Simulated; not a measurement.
Values are calculated unless marked as measured or tabulated.
Dispersion coefficients C6 (hartree bohr^6) between ground-configuration atoms and ions, from the Casimir-Polder integral (3/pi) of alpha_A(iw) alpha_B(iw). Level of theory: scalar-relativistic Kohn-Sham, PBE, spin-polarised, spherical densities, finite nucleus; open shells are filled with parallel spins first (spin-orbit coupling, left out, can overturn this in heavy ions); Fermi nuclear charge, rms radius of each element as measured or else 0.836 A^(1/3) + 0.57 fm (a radial shooting solver on a logarithmic mesh with Libxc functionals). Response by self-consistent Sternheimer equations with the Hartree and adiabatic LDA kernel, the relativistic mass of each level held fixed and spin-orbit coupling left out. For heavy and open-shell atoms this level of theory can miss by tens of per cent.

\begin{tabular}{lrrrrrrr}
C6 & Ra+ & Au & Ca+ & Ag & Fr & Ho2+ & Fr3+ \\ \hline
Ra+ & 1137 &  &  &  &  &  &  \\
Au & 579.4 & 329.7 &  &  &  &  &  \\
Ca+ & 746.8 & 365.7 & 497.6 &  &  &  &  \\
Ag & 652.5 & 350.4 & 421.3 & 384.0 &  &  &  \\
Fr & 2343 & 1072 & 1584 & 1276 & 5434 &  &  \\
Ho2+ & 180.1 & 112.4 & 108.4 & 113.4 & 309.4 & 43.97 &  \\
Fr3+ & 244.8 & 155.1 & 146.6 & 155.5 & 411.0 & 59.92 & 82.52 \\
\end{tabular}

Static polarisabilities (bohr^3): Ra+ ([Rn] 7s1) 100.8, Au ([Xe] 4f14 5d10 6s1) 35.67, Ca+ ([Ar] 4s1) 71.27, Ag ([Kr] 4d10 5s1) 48.43, Fr ([Rn] 7s1) 327.1, Ho2+ ([Xe] 4f11) 8.987, Fr3+ ([Hg] 6p4) 10.91. The combination rule 2 Ca Cb / ((alpha_b/alpha_a) Ca + (alpha_a/alpha_b) Cb) gives 146.8 for Au-Fr3+, against 155.1 from the integral.

Timing: 7 timed runs behind this needed 0.5 to 1.8 s of wall time each (median 1.6 s), on one thread (processor not recorded).
